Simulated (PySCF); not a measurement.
# Substituent chemical shifts

Parent skeleton `[CH3:1][CH:2]([CH3:3])[S:4][CH:5]1[CH2:6][SiH2:7]1`; one hydrogen on atom 7 is replaced by X. Hydrogens on one atom are averaged.

PySCF 2.14.0 with density-fitted response routines calculation with PBE0/pcSseg-1 with gauge-including orbitals and geometry: GFN2-xTB; no solvent, one averaged value for each set of equivalent atoms, non-relativistic, one conformer.

Chemical shifts δ = σref − σ; ¹³C (σ = 186.93 ppm) and ²⁹Si (σ = 349.16 ppm) and ¹H (σ = 31.72 ppm) against TMS; CS2 for ³³S (σ = 503.73 ppm), all at this level.

Q: Give δ (ppm) for X = CH2F, CN, CH3, SCH3, C2H5, COOH, SH, CH2CN, vinyl.

A: 
```
    X                       SMILES    C1    C2    C3    S4    C5    C6     Si7  H(C1)  H(C2)
 CH2F      CC(C)S[C@@H]1C[Si@H]1CF  23.6  42.5  23.9  86.1  15.6  10.9  -112.8   1.23   2.87
   CN    CC(C)S[C@@H]1C[Si@@H]1C#N  23.1  44.1  25.7  78.1  13.2   5.1  -139.2   1.83   2.71
  CH3       CC(C)S[C@@H]1C[Si@H]1C  24.8  44.2  25.2  96.2  18.2  10.7  -106.7   1.24   2.78
 SCH3      CS[Si@@H]1C[C@H]1SC(C)C  24.2  53.3  27.7  89.5  23.5  20.7   -93.2   1.28   2.77
 C2H5     CC[Si@@H]1C[C@@H]1SC(C)C  27.2  45.5  24.2  88.5  10.9  13.4  -117.1   1.61   2.70
 COOH  CC(C)S[C@@H]1C[Si@H]1C(=O)O  22.3  43.9  25.3  67.2  14.4   5.2  -130.4   1.63   2.60
   SH       CC(C)S[C@@H]1C[Si@H]1S  25.6  45.8  25.1  90.8  23.4  18.7   -93.7   1.42   2.72
CH2CN   CC(C)S[C@@H]1C[Si@@H]1CC#N  24.0  46.4  23.6  47.1  20.0   3.6  -107.0   1.40   2.82
vinyl    C=C[Si@@H]1C[C@@H]1SC(C)C  24.3  45.7  27.0  94.5  12.8  16.4  -125.1   1.48   2.74
```

Q: Which position responds most, and to which substituents?

A: S4: from 47.1 ppm with CH2CN to 96.2 ppm with CH3.

Cost: 9 timed runs behind this (PBE0/pcSseg-1 NMR shielding; inputs of 20 to 25 atoms) took 84 s to 2.1 min of wall time each (median 1.9 min), on one thread of Arm Neoverse N1. The hosts were shared with other jobs, which can slow a run.
